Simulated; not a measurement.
Two isomers of C2H9BSSi: A = `BCSC[SiH3]`, B = `CBC[SiH2]S`.

Isolated molecules relaxed with PBE0-D4/def2-TZVP; ΔE leaves out vibrations. CCSD(T)/CBS is the MP2 limit (def2-TZVPP, def2-QZVPP) plus CCSD(T) − MP2 in def2-TZVPP, frozen cores. Functionals use def2-TZVPP. B3LYP here is the variant with VWN-RPA as its local correlation; programs differ in this. Each species was taken in one conformer, which may not be the lowest.

A:

Z-matrix (Å, degrees):
```
C
S 1 1.795
B 1 1.552 2 114.3
H 1 1.103 2 110.8 3 117.7
H 1 1.097 2 111.1 3 -125.9
C 2 1.812 1 101.2 3 -176.5
H 3 1.195 1 122.4 2 10.5
H 3 1.197 1 118.2 2 -171.5
Si 6 1.880 2 111.3 1 77.9
H 6 1.094 2 109.9 1 -48.2
H 6 1.094 2 106.1 1 -163.2
H 9 1.484 6 109.2 2 65.8
H 9 1.491 6 111.2 2 -173.7
H 9 1.487 6 110.3 2 -53.9
```

B:

```xyz
14

C    -1.136   -1.495   -0.750
B    -0.451   -0.869    0.504
C    -0.507    0.648    0.828
Si    0.801    1.477   -0.234
S     2.583    0.295   -0.406
H    -0.428   -2.114   -1.311
H    -1.606   -0.784   -1.433
H    -1.908   -2.195   -0.404
H     0.158   -1.595    1.242
H    -1.443    1.128    0.515
H    -0.293    0.901    1.870
H     1.112    2.829    0.300
H     0.343    1.598   -1.640
H     2.774    0.178    0.919
```

Problem. Which is lower in electronic energy at CCSD(T)/CBS, and by how much? (Estimate.)

Solution. Computed: B, by 45.4 kcal/mol.

Problem. Give E(B) − E(A) in kcal/mol with B3LYP-D4, B3LYP, ωB97M-V, CCSD/def2-TZVPP, PBE-D4, HF/def2-TZVPP, MP2/def2-TZVPP. (Best estimate.)

Solution. Computed: B3LYP-D4 -45.1, B3LYP -44.8, ωB97M-V -46.1, CCSD/def2-TZVPP -45.7, PBE-D4 -45.9, HF/def2-TZVPP -44.1, MP2/def2-TZVPP -46.5. None reverses the order clearly.

Largest T1 diagnostic: 0.011.

In def2-TZVPP, CCSD(T) changes the Hartree–Fock value by −1.6 kcal/mol (the triples alone add +0.1 kcal/mol) and MP2 changes it by −2.4 kcal/mol. From PBE to PBE0 (25 % exact exchange), in def2-TZVPP and without D4, E(B) − E(A) moves by −0.7 kcal/mol.

Wall times of runs on species here (14 atoms): PBE-D4/def2-TZVPP single point (2 runs), 3.3 to 3.9 s each; B3LYP-D4/def2-TZVPP single point (2 runs), 6.5 to 8.5 s each; B97M-V/def2-TZVPP single point, 15 s; MP2/def2-QZVPP single point (2 runs), 32 to 43 s each; PBE0-D4/def2-TZVP relaxation (2 runs), 54 to 69 s each; CCSD(T)/def2-TZVPP single point (2 runs), 11 to 17 min each. They ran on 4 threads of AMD EPYC 7R43 or Arm Neoverse V2. The hosts were shared with other jobs. The program was a development build.
